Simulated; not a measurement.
Exchange energies: the exact (Fock) value of the Kohn-Sham orbitals and density-functional approximations, as 100 (|E| - |E exact|)/|E exact|, negative where the magnitude is too small. Species: Fr83+ [He] 2s2; Fr [Rn] 7s1; Fe3+ [Ar] 3d5; Xe [Xe]; Rn3+ [Hg] 6p3. Calculated with a radial shooting solver on a logarithmic mesh with Libxc functionals: non-relativistic Kohn-Sham, exchange-only PBE, spin-polarised, spherical densities, point nucleus. Every spin shell is full or empty, so the densities are truly spherical. Functionals are evaluated on that one density, not self-consistently.

functional,Fr83+,Fr,Fe3+,Xe,Rn3+
exact (hartree),-70.6722,-394.275,-53.6085,-178.978,-386.490
LDA,-12.35,-3.70,-6.52,-4.72,-3.72
B88,-0.08,+0.02,+0.07,+0.01,+0.03
PBE,-0.88,-0.38,-0.44,-0.44,-0.37
RPBE,+0.57,-0.27,-0.06,-0.26,-0.26
PW91,-0.56,0.00,-0.01,-0.02,+0.01
PW86,+0.76,-0.46,+0.26,-0.24,-0.45
OPTX,0.00,+1.94,+0.55,+1.28,+1.94
WC,-2.86,-0.64,-1.19,-0.85,-0.64
SOGGA,-5.21,-1.79,-2.93,-2.24,-1.79
G96,-0.01,+0.43,+0.27,+0.34,+0.43
APBE,+0.65,+0.19,+0.52,+0.28,+0.20
TPSS,+0.59,-0.49,+0.09,-0.33,-0.48
r2SCAN,-0.58,-0.23,+0.02,-0.13,-0.22
MVS,-0.83,+0.03,-0.04,+0.05,+0.04

Run times: 5 timed runs behind this took 0.1 to 0.43 s of wall time each (median 0.31 s), on one thread (processor not recorded).
